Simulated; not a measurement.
Molecule: DABCO, C₆H₁₂N₂, net charge 0, singlet state. 
Geometry from a B3LYP-D3(BJ)/def2-TZVP optimisation:
SMILES: C1N2CCN(CC2)C1
```xyz
20

C      0.6315     0.5526     1.3442
C      0.2206     1.5535     0.2212
N     -0.3373     0.8217    -0.9219
C     -1.5102     0.0611    -0.4757
C     -1.0994    -0.9398     0.6473
N      0.3373    -0.8217     0.9219
C      1.0842    -1.1141    -0.3069
C      0.6733    -0.1132    -1.4299
H      0.0879     0.7483     2.2708
H      1.6984     0.6197     1.5671
H      1.0776     2.1322    -0.1299
H     -0.5329     2.2608     0.5739
H     -2.2620     0.7699    -0.1223
H     -1.9281    -0.4593    -1.3401
H     -1.6412    -0.7425     1.5746
H     -1.3073    -1.9718     0.3569
H      2.1506    -1.0452    -0.0823
H      0.8740    -2.1459    -0.5963
H      0.2532    -0.6334    -2.2932
H      1.5298     0.4672    -1.7793
```
Charge 0, spin multiplicity 1.

Wanted: vertical triplet-singlet gap (E(triplet) - E(singlet); each state is the SCF solution reached for its spin; the molecule has degenerate orbitals, so one determinant may break the symmetry; for the triplet the Hartree-Fock reference is unstable and T1 is 0.028), in kJ/mol. Cores are frozen in the correlated levels unless marked. UHF or UKS for open shells. Spin-orbit coupling is left out. Non-relativistic. 

```tsv
level	program	vertical triplet-singlet gap (kJ/mol)
SVWN5/def2-TZVPD	unnamed code	…
PBE/def2-TZVPD	unnamed code	395.1
r2SCAN/def2-TZVPD	unnamed code	…
B3LYP/def2-TZVPD	unnamed code	435.5
PBE0/def2-TZVPD	unnamed code	445.7
BHLYP/def2-TZVPD	unnamed code	…
CAM-B3LYP/def2-TZVPD	unnamed code	479.3
wB97M-V/def2-TZVPD	unnamed code	502.0
wB97X-V/def2-TZVPD	unnamed code	514.9
B2PLYP/def2-TZVPD	unnamed code	447.8
CCSD/aug-cc-pVDZ	unnamed code	458.9
```

Question: What belongs in the gaps?

Answer: 
- SVWN5/def2-TZVPD, vertical triplet-singlet gap (kJ/mol): 389.1
- r2SCAN/def2-TZVPD, vertical triplet-singlet gap (kJ/mol): 423.3
- BHLYP/def2-TZVPD, vertical triplet-singlet gap (kJ/mol): 488.8
